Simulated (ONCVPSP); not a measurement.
# Plane-wave convergence, ONCV potential for Cm (Z = 96)

Cm (Z = 96), optimised norm-conserving Vanderbilt (ONCV), made with ONCVPSP 4.0.1 (PBE, scalar-relativistic). Core [Xe] 4f14 5d10, reference 5f7 6s2 6p6 6d2 7s1. Waves: 6s+7s: rc 1.95 bohr, ncon 4, nbas 8, qcut 4.9 1/bohr, 2 projectors; 6p: rc 1.70 bohr, ncon 5, nbas 8, qcut 5.5 1/bohr, 1 projector; 6d: rc 4.00 bohr, ncon 5, nbas 9, qcut 4.2 1/bohr, 1 projector; 5f: rc 1.20 bohr, ncon 5, nbas 10, qcut 8.8 1/bohr, 2 projectors, debl 3.4 Ha. Local part: polynomial inside 1.05 bohr (lpopt 4, dvloc0 0 Ha). Core correction: Teter function, fcfact 3.5, rcfact 1.75.

Q: For each optimised wave give the share of its norm inside rc, the residual kinetic energy above qcut (Ha) and the cutoffs (Ha) for errors of 10, 1, 0.1 and 0.01 mHa per electron.

A:

```tsv
wave	norm inside rc	residual KE	10 mHa	1 mHa	0.1 mHa	0.01 mHa
6s	0.914	5.1e-04	8.4	11.3	38.0	49.0
7s	0.047	2.3e-04	6.5	10.3	15.5	44.3
6p	0.558	2.7e-03	12.5	23.2	54.1	65.2
6d	0.726	6.0e-08	3.7	5.1	6.3	7.1
5f	0.571	5.5e-02	104.2	269.0	300.1	334.1
f projector 2	0.066	3.1e-02	44.3	80.6	188.4	344.2
```

The occupied waves need 269 Ha and 300 Ha for 1 and 0.1 mHa. Note: ghosts flagged at negative energy: s at -90.6 eV, p at -57.2 eV; GHOST(+) flagged for d at 19.0 eV. A true bound ghost makes a file unfit for plane-wave use.

Run time: the ONCVPSP run behind this took 7.8 s of wall time on one thread (processor not recorded).
